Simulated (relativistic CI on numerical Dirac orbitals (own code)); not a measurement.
**One change at a time: Ac64+**

Base calculation: Dirac-Coulomb-Breit CI, separate exchange-only KLI orbitals for each configuration, QED by a radiative potential, unscaled Slater integrals.

Configuration list (outside the closed core [Ne]): 3s²3p⁶3d⁷, 3s²3p⁵3d⁸, 3s²3p⁴3d⁹, 3s3p⁶3d⁸, 3p⁶3d⁹, 3s3p⁵3d⁹, 3s²3p⁶3d⁶4s, 3s²3p⁶3d⁶4p, 3s²3p⁴3d⁸4s, 3s²3p⁶3d⁶4d, 3s²3p⁴3d⁸4p, 3s²3p⁵3d⁷4s, 3s²3p⁶3d⁶4f, 3s²3p⁴3d⁸4d, 3s²3p⁵3d⁷4p, 3s3p⁵3d⁸4s, 3s²3p⁶3d⁵4s², 3s3p⁵3d⁸4p, 3s²3p⁵3d⁷4d, 3s²3p⁶3d⁵4s4p, 3s3p⁵3d⁸4d, 3s3p⁶3d⁷4s, 3s²3p⁵3d⁷4f, 3p⁶3d⁸4s, 3s²3p⁶3d⁶5s, 3s²3p⁶3d⁵4s4d, 3s3p⁶3d⁷4p, 3s²3p⁶3d⁶5p, 3s²3p⁵3d⁶4s², 3p⁶3d⁸4p, 3s²3p⁶3d⁶5d, 3s²3p⁶3d⁶5f, 3s3p⁶3d⁶4s², 3s²3p⁵3d⁷5s. Levels of other configurations are missing.

Variants: (1) configuration mixing switched off; (2) QED terms removed. Shifts of the energy above 3s²3p⁶3d⁷ ⁴F9/2, in eV, for the lowest level and the first level of each name with at least 55 % of one term (blank where a level changes its place among those of its configuration and J or its character, or is not in the variant):

| Level | Base | Δ(1) | Δ(2) |
| --- | --- | --- | --- |
| 3s²3p⁶3d⁷ ⁴F9/2 | 0.00 | 0.00 | 0.00 |
| 3s²3p⁶3d⁷ ⁴F7/2 | 162.53 | -0.14 | -0.40 |
| 3s²3p⁶3d⁷ ²H11/2 | 180.45 | -0.32 | -0.40 |
| 3s²3p⁶3d⁷ ²F7/2 | 191.03 | +0.41 | -0.40 |
| 3s²3p⁶3d⁷ ²F5/2 | 195.93 | +0.61 | -0.39 |
| 3s²3p⁶3d⁷ ²D3/2 | 220.62 | +1.60 | -0.39 |
| 3s²3p⁶3d⁷ ⁴F5/2 | 333.61 | +0.06 | -0.79 |
| 3s²3p⁶3d⁷ ²H9/2 | 344.14 | -0.22 | -0.79 |
| 3s²3p⁵3d⁸ ⁴G°11/2 | 603.83 | -1.62 | +1.52 |
| 3s²3p⁵3d⁸ ²D°5/2 | 619.00 | -0.80 | +1.52 |
| 3s²3p⁵3d⁸ ⁴F°9/2 | 627.96 | -0.83 | +1.52 |
| 3s²3p⁵3d⁸ ²P°3/2 | 662.99 | -0.06 | +1.53 |
| 3s²3p⁵3d⁸ ⁴G°9/2 | 776.38 | -1.48 | +1.12 |
| 3s²3p⁵3d⁸ ²H°11/2 | 802.19 | -1.44 | +1.13 |
| 3s²3p⁵3d⁸ ²G°9/2 | 827.37 | -0.85 | +1.13 |
| 3s²3p⁵3d⁸ ²F°5/2 | 843.76 | +0.53 | +1.14 |
| 3s²3p⁵3d⁸ ⁴D°1/2 | 976.74 | -0.01 | +0.74 |
| 3s²3p⁴3d⁹ ⁴F9/2 | 1254.27 | -0.64 | +2.97 |
| 3s²3p⁴3d⁹ ²P1/2 | 1266.41 | +0.59 | +2.97 |
| 3s²3p⁴3d⁹ ²D5/2 | 1291.14 | -0.33 | +2.97 |
| 3s²3p⁴3d⁹ ⁴P1/2 | 1448.41 | +0.36 | +2.59 |

At this charge energies of transitions that change n are usually good to better than 1 %, and those within a shell (Δn = 0) to a few per cent.

Ionisation energy from the two ground configurations alone: base 7265.36 eV. The NIST ASD value (theoretical) is 7265 eV.

LS names give the leading component of a level, which can be under half, so a name can repeat, a term be missing and a line seem to break the LS rules.

Time and hardware: 3 timed runs behind this took 8.1 to 9.9 s of wall time each, on one thread (processor not recorded).
